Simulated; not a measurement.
One change: `C=[CH][SnH2][CH3]` becomes `[CH3][SnH2]/[CH]=C\F`.

PBE0-D4/def2-TZVP geometries, multiplicity 1. Each molecule was computed in one conformer, which needn't be the lowest.

Elements past krypton have def2 core potentials.

| property | `C=[CH][SnH2][CH3]` |
| --- | --- |
| LUMO energy (B3LYP/def2-TZVPP) / eV | -0.44 |
| HOMO energy (PBE/def2-TZVPP) / eV | -6.69 |
| LUMO energy (PBE0/def2-TZVPP) / eV | -0.21 |
| HOMO energy (ωB97M-V/def2-TZVPP) / eV | -10.03 |
| HOMO–LUMO gap (B3LYP/def2-TZVPP) / eV | 7.14 |
| size of the dipole moment (PBE/def2-TZVPP) / D | 0.72 |

Q: What does the change do to each property? (Estimate.)

A: the program gave:
```
                                      property  `[CH3][SnH2]/[CH]=C\F`  shift
           LUMO energy (B3LYP/def2-TZVPP) / eV                   -0.50  -0.06
             HOMO energy (PBE/def2-TZVPP) / eV                   -6.38   0.31
            LUMO energy (PBE0/def2-TZVPP) / eV                   -0.25  -0.04
         HOMO energy (ωB97M-V/def2-TZVPP) / eV                   -9.81   0.22
         HOMO–LUMO gap (B3LYP/def2-TZVPP) / eV                    6.87  -0.27
size of the dipole moment (PBE/def2-TZVPP) / D                    0.97   0.25
```

Dipoles are sizes alone; their direction can turn.

B3LYP here is the variant with VWN-RPA as its local correlation; programs differ in this.

Positive LUMOs are unbound, so they and the gaps depend on the basis.

Wall-clock times of runs on species here (12 atoms): B97M-V/def2-TZVPP single point, 4.5 s; PBE0-D4/def2-TZVPP single point (2 runs), 2 to 9 s each; wB97M-V/def2-TZVPP single point (2 runs), 7 to 29 s each; PBE0-D4/def2-TZVP relaxation (2 runs), 16 to 71 s each; PBE0-D4/def2-TZVP vibrational analysis, 1.9 min. They ran on 4 threads of AMD EPYC or Intel Xeon Platinum 8581C. The hosts were shared, and the program was a development build.
